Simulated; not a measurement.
Reactions of AlGeH$_{7}$Si, SMILES `[SiH3][AlH][GeH3]`.

Program: an electronic-structure code. Geometries: PBE0-D4/def2-TZVP. ΔE: electronic, gas phase. CCSD(T)/CBS is the MP2 limit (def2-TZVPP, def2-QZVPP) plus CCSD(T) − MP2 in def2-TZVPP, frozen cores. This one scheme is used for every species. Functionals use def2-TZVPP. B3LYP here is the variant with VWN-RPA as its local correlation; programs differ in this. For Ga, Ge, Se outer-core shells are correlated without core-valence functions, which leaves a few kJ/mol of doubt a bond. Scalar relativity is left out up to krypton. Each species was taken in one conformer, which may not be the lowest. Close contacts that the SMILES don't draw, and that count in the energies: H···Al 2.01 Å in `[AlH2][S][AlH][SiH3]`.

| reaction | CCSD(T)/CBS(def2) (eV) |
| --- | --- |
| `[SiH3][AlH][GeH3]` + `[CH3][Al]([OH])[OH]` → `[CH3][Al]([OH])[O][SiH3]` + `[AlH2][GeH3]` | ? |
| `[SiH3][AlH][GeH3]` + `[GaH3]` → `[GaH2][GeH3]` + `[AlH2][SiH3]` | -0.07 |
| `[SiH3][AlH][GeH3]` + `C=C(N)O` → `C=C(N)[O][GeH3]` + `[AlH2][SiH3]` | 0.12 |
| `[SiH3][AlH][GeH3]` + `[AlH2][SH]` → `[AlH2][S][AlH][SiH3]` + GeH₄ | -1.07 |
| `[SiH3][AlH][GeH3]` + `B[SiH](O)[SiH3]` → `B[SiH]([SiH3])O[SiH3]` + `[AlH2][GeH3]` | ? |
| `[SiH3][AlH][GeH3]` + `FCF` → `F[CH](F)[GeH3]` + `[AlH2][SiH3]` | 0.78 |
| `[SiH3][AlH][GeH3]` + `BC=C` → `B/C=[CH]/[AlH][SiH3]` + GeH₄ | 0.29 |
| `[SiH3][AlH][GeH3]` + `N[SiH2][SiH3]` → `[SiH3][SiH2][NH][GeH3]` + `[AlH2][SiH3]` | 0.24 |
| `[SiH3][AlH][GeH3]` + CH₄ → `[CH3][AlH][GeH3]` + SiH₄ | 0.12 |
| `[SiH3][AlH][GeH3]` + `[SiH3][SeH]` → `[SiH3][Se][GeH3]` + `[AlH2][SiH3]` | ? |

Q: Fill in the missing values. (Best estimate.)

A: Computed: `[SiH3][AlH][GeH3]` + `[CH3][Al]([OH])[OH]` → `[CH3][Al]([OH])[O][SiH3]` + `[AlH2][GeH3]`: -1.05 eV; `[SiH3][AlH][GeH3]` + `B[SiH](O)[SiH3]` → `B[SiH]([SiH3])O[SiH3]` + `[AlH2][GeH3]`: -0.98 eV; `[SiH3][AlH][GeH3]` + `[SiH3][SeH]` → `[SiH3][Se][GeH3]` + `[AlH2][SiH3]`: -0.30 eV.

Largest T1 diagnostic: 0.014, for `B[SiH](O)[SiH3]`.

Wall times of runs on species here (4 to 14 atoms): PBE0-D4/def2-TZVPP single point (25 runs), 0.25 to 13 s each on 2 to 4 threads; CCSD(T)/def2-QZVPP single point (8 runs), 3.9 to 59 s each on 2 threads, plus one NVIDIA H100 GPU for 2 of the runs; MP2/def2-QZVPP single point (17 runs), 6 to 69 s each on 2 to 4 threads; PBE0-D4/def2-TZVP vibrational analysis (21 runs), 1.7 s to 7.1 min each on 2 to 4 threads. They ran on various AMD EPYC, Arm Neoverse and Intel Xeon processors (where recorded). Some hosts and some GPUs were shared, and the program was a development build.
